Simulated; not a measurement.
The numbers below are computed, except where a source is named.
Cs III, 53 electrons, occupied as [Kr] 4d10 5s2 5p5 (the NIST ground configuration). Level of theory: non-relativistic Kohn-Sham, HCTH/407, spin-polarised, spherical densities, point nucleus; open shells are filled with parallel spins first (spin-orbit coupling, left out, can overturn this in heavy ions); relativity is left out, which matters for an element this heavy (a radial shooting solver on a logarithmic mesh with Libxc functionals).

Unscreened Slater integrals over Kohn-Sham orbitals (hartree). They are taken over the spin-up orbitals.

integral,value
"F0(5p,5p)",0.45255
"F2(5p,5p)",0.24587
"F0(5p,5s)",0.47788
"G1(5p,5s)",0.32693
"F0(5p,4d)",0.56512
"F2(5p,4d)",0.15739
"G1(5p,4d)",0.044887
"G3(5p,4d)",0.043357
"F0(5s,5s)",0.50925
"F0(5s,4d)",0.62511
"G2(5s,4d)",0.063464
"F0(4d,4d)",1.0895
"F2(4d,4d)",0.55476
"F4(4d,4d)",0.37010

Derived for the open shells (J is the average intra-shell exchange parameter used in DFT+U). 5p: J = F2/5 = 0.04917 hartree.

Time and hardware: the run behind this took 0.16 s of wall time on one thread (processor not recorded).
